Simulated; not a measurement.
`B[NH][GaH2]` + `B1CN1` → `[GaH2][N]1BC1` + `BN` at 298.15 K and 1 bar (ligand exchange at a Ga–N bond).

Isolated molecules relaxed with PBE0-D4/def2-TZVP; ΔE leaves out vibrations. CCSD(T)/CBS adds triple-zeta CCSD(T) − MP2 to the extrapolated MP2 energy (def2 sets, frozen cores). This one scheme is used for every species. For Ga outer-core shells are correlated without core-valence functions, which leaves a few kJ/mol of doubt a bond. Scalar relativity is left out up to krypton.

```tsv
species	CCSD(T)/CBS energy (Eh)	H − E (kJ/mol)	S (J/(mol·K))
`B[NH][GaH2]`	-2006.47671	151.2	298.6
`B1CN1`	-119.91915	153.4	254.8
`[GaH2][N]1BC1`	-2044.47092	169.3	320.6
`BN`	-81.93499	137.2	228.1
```

H − E and S are ideal-gas, rigid-rotor, harmonic terms from PBE0-D4/def2-TZVP. 1 Eh = 2625.50 kJ/mol, R = 8.31446 J/(mol·K).

By hand: ΔE, ΔH, ΔS and ΔG.

ΔE = (-2044.47092) + (-81.93499) − (-2006.47671) − (-119.91915) = -0.01005 Eh = -26.4 kJ/mol. Δ(H − E) = 169.3 + 137.2 − 151.2 − 153.4 = 1.9, so ΔH = -24.5 kJ/mol. ΔS = 320.6 + 228.1 − 298.6 − 254.8 = -4.7 J/(mol·K). ΔG = -24.5 − 298.15 × (-4.7)/1000 = -23.1 kJ/mol.

By hand: the equilibrium constant, and the temperature at which ΔG would vanish if ΔH and ΔS stayed fixed.

log₁₀ K = −ΔG/(RT ln 10) = 4.0. ΔG = 0 at ΔH/ΔS = 5213 K, far beyond where these terms or the molecules hold.

The number of gas molecules stays the same, so ΔS is small and ΔH decides. A doubt of 5 kJ/mol in ΔE shifts log₁₀ K by 0.9 here. These are equilibria of isolated gas molecules and say nothing of rates. Largest T1 diagnostic: 0.014 (customary marks: 0.02 for closed shells, 0.045 for open ones).

Wall-clock times of runs on species here (6 to 9 atoms): PBE0-D4/def2-TZVP relaxation (4 runs), 3.3 to 68 s each; PBE0-D4/def2-TZVP vibrational analysis (4 runs), 9 s to 3.1 min each. They ran on 2 threads of Arm Neoverse V1 or Intel Xeon Platinum 8581C (where recorded). Some hosts were shared, so the times are rough. The program was a development build.
